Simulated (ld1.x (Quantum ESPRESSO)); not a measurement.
**An all-electron radial function and its pseudo partner (U (Z = 92))**

Columns: radius, all-electron u(r) and pseudo u(r) of the 5f shell (level -4.78 eV) of uranium in the configuration [Xe] 4f14 5d10 5f2.5 6s2 6p6 6d1.5 7s2 7p0; revPBE, scalar-relativistic, PAW scheme, ld1.x (Quantum ESPRESSO) 7.5.

```
r (bohr)  all-electron   pseudo
   0.208        0.4228  -0.0046
   0.415        0.0700  -0.0617
   0.622       -0.5001  -0.2361
   0.830       -0.8058  -0.5039
   1.038       -0.8864  -0.7370
   1.245       -0.8517  -0.8223
   1.453       -0.7694  -0.7702
   1.660       -0.6734  -0.6734
   1.868       -0.5784  -0.5784
   2.075       -0.4923  -0.4923
   2.282       -0.4168  -0.4168
   2.490       -0.3521  -0.3521
   2.698       -0.2976  -0.2976
   2.905       -0.2523  -0.2523
   3.113       -0.2143  -0.2143
   3.320       -0.1826  -0.1826
   3.528       -0.1560  -0.1560
   3.735       -0.1337  -0.1337
   3.943       -0.1147  -0.1147
   4.150       -0.0986  -0.0986
   4.358       -0.0849  -0.0849
   4.565       -0.0731  -0.0731
   4.773       -0.0630  -0.0630
   4.980       -0.0544  -0.0544
   5.188       -0.0470  -0.0470
   5.395       -0.0406  -0.0406
```

(1) How many radial nodes do the two functions have?

(2) At about which radius was the pseudo-wave matched?

(3) Is the pseudo-wave norm-conserving?

Answers

(1) The all-electron 5f function has n − l − 1 = 1; the pseudo-wave has 0, since the states of the same l below it are removed with the core.

(2) 1.65 bohr, where the columns begin to agree (steps of 0.21 bohr).

(3) No, it belongs to a PAW set: the norm inside the radius is not constrained, and the difference is carried by the augmentation charge.

Timing: the run behind this needed 2.2 s (wall time) on one thread (processor not recorded).
